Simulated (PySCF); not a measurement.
## Diatomics of Sn with the halogens

CCSD(T) with double-zeta basis sets in PySCF, for the lowest determinant that a PBE0 search found; no spin–orbit coupling. De refers to high-spin ground-configuration atoms.

```csv
M,basis,"reference, frozen orbitals",state (unpaired electrons),Re (Å),ωe (cm⁻¹),De (eV)
F,x2c-SVPall,"UHF, 19",doublet (π ↑),1.965,611,4.31
Cl,x2c-SVPall,"UHF, 23",doublet (π ↑),2.396,360,3.34
Br,cc-pVDZ-PP,"UHF, 8",doublet (π ↑),2.554,241,3.00
I,def2-SVP,"UHF, 8",doublet (π ↑),2.758,194,2.59
At,def2-SVP,"UHF, 8",doublet (π ↑),2.852,167,2.41
```

The shortest bond is that of SnF (1.965 Å), the longest that of SnAt (2.852 Å).

The rows differ in basis set, which adds steps of its own.

Down a group the atoms grow and get heavier, so bonds lengthen and wavenumbers fall; this series shows no clear exception.

Correlated steps freeze the inner cores (8 to 23 orbitals); shallow outer-core shells are correlated. Correlated levels converge slowly with the basis: in double zeta they bind strong bonds too weakly, by up to about 1 eV, and carry superposition errors of some tenths. Spin–orbit coupling is left out, which matters for elements this heavy, above all for dissociation energies. States were picked by a PBE0 search and need not be the measured ground states.
